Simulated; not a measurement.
All-electron atom: Gd12+ in [Kr] 4d10 4f4 5s2. Method: scalar-relativistic Kohn-Sham, AM05, spin-polarised, spherical densities, point nucleus; open shells are filled with parallel spins first (spin-orbit coupling, left out, can overturn this in heavy ions); computed with a radial shooting solver on a logarithmic mesh with Libxc functionals.

Unscreened Slater integrals over Kohn-Sham orbitals (cm^-1). They are taken over the spin-up orbitals. Empty in this configuration: 5p.

F0(4f,4f): 293250
F2(4f,4f): 147130
F4(4f,4f): 94014
F6(4f,4f): 68144
F0(4f,5s): 203400
G3(4f,5s): 31576
F0(4f,4d): 305100
F2(4f,4d): 151900
F4(4f,4d): 98422
G1(4f,4d): 176930
G3(4f,4d): 113640
G5(4f,4d): 81088
F0(4f,4p): 314090
F2(4f,4p): 157970
G2(4f,4p): 138180
G4(4f,4p): 96430
F0(4f,5p): 191590
F2(4f,5p): 68499
G2(4f,5p): 27463
G4(4f,5p): 23710
F0(5s,5s): 172880
F0(5s,4d): 207740
G2(5s,4d): 24356
F0(5s,4p): 210080
G1(5s,4p): 18707
F0(5s,5p): 165980
G1(5s,5p): 113360
F0(4d,4d): 321000
F2(4d,4d): 163940
F4(4d,4d): 110170
F0(4d,4p): 330720
F2(4d,4p): 170250
G1(4d,4p): 215970
G3(4d,4p): 135760
F0(4d,5p): 195300
F2(4d,5p): 64332
G1(4d,5p): 18831
G3(4d,5p): 18954
F0(4p,4p): 341810
F2(4p,4p): 179300
F0(4p,5p): 197360
F2(4p,5p): 61189
G0(4p,5p): 13011
G2(4p,5p): 17064
F0(5p,5p): 160100
F2(5p,5p): 87066

Derived for the open shells (J is the average intra-shell exchange parameter used in DFT+U). 4f: F4/F2 = 0.639, F6/F2 = 0.463, J = (286 F2 + 195 F4 + 250 F6)/6435 = 12040 cm^-1.

The calculation behind this took 0.3 s on one thread (processor not recorded).
